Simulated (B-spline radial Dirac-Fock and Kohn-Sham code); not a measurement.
# Po³²⁺: eigenvalues, ΔSCF and the reference

System: Po³²⁺, [Kr] 4d10 4f6.

The density-functional columns are spherical, spin-unpolarised Dirac-Kohn-Sham results without Breit or QED terms: −ε is minus the orbital energy of the initial state and ΔSCF the difference of two total energies. The reference in the last column comes from multi-electron Dirac-Fock with separately optimised hole states, Breit and Lamb-shift corrections added in first order. All numbers are from a radial B-spline solver, in eV; a selection of levels is shown. The Kohn-Sham columns are given as differences from the reference. For the 1s level of heavy atoms much of the gap between ΔSCF and the reference is the Breit and QED part, -536.8 eV here; for other levels the error of the functional can be larger.

```
     level  LDA −ε − DF  LDA ΔSCF − DF  Dirac-Fock
    K (1s)       -160.5         +527.3     94262.7
   L1 (2s)       -197.3          -50.9     18098.9
L2 (2p1/2)       -137.4          +46.7     17403.0
L3 (2p3/2)       -163.1           -9.1     14974.9
   M1 (3s)       -117.5          -60.9      5311.2
M2 (3p1/2)        -96.3          -36.3      5000.9
M3 (3p3/2)        -95.6          -41.0      4445.4
M4 (3d3/2)        -72.5           -9.6      3946.8
M5 (3d5/2)        -74.5          -13.5      3831.4
   N1 (4s)        -62.8          -32.4      2053.1
N2 (4p1/2)        -52.4          -21.8      1915.3
N3 (4p3/2)        -52.0          -23.3      1761.1
N4 (4d3/2)        -34.9           -5.8      1536.6
N5 (4d5/2)        -35.2           -6.6      1506.4
 N6,7 (4f)        -27.9           +2.2      1232.0
```

Values without a named source are computed, but for edge energies of neutral atoms, which are taken from tables.
